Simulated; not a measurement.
Calculated with a radial shooting solver on a logarithmic mesh with Libxc functionals: scalar-relativistic Kohn-Sham, PBE, spin-unpolarised, spherical densities, finite nucleus; Fermi nuclear charge, rms radius of each element as measured or else 0.836 A^(1/3) + 0.57 fm. Response by self-consistent Sternheimer equations with the Hartree and adiabatic LDA kernel, the relativistic mass of each level held fixed and spin-orbit coupling left out. For heavy and open-shell atoms this level of theory can miss by tens of per cent. Rank Ag+, Rn, P3+, C, Es3+ (NIST ground configurations) by static dipole polarisability, largest first.

Answer. Rn 36.01, C 14.73, Ag+ 10.82, Es3+ 7.292, P3+ 6.432 bohr^3.

Run times: 5 timed runs behind this took 0.21 to 1.4 s of wall time each (median 0.76 s), on one thread (processor not recorded).
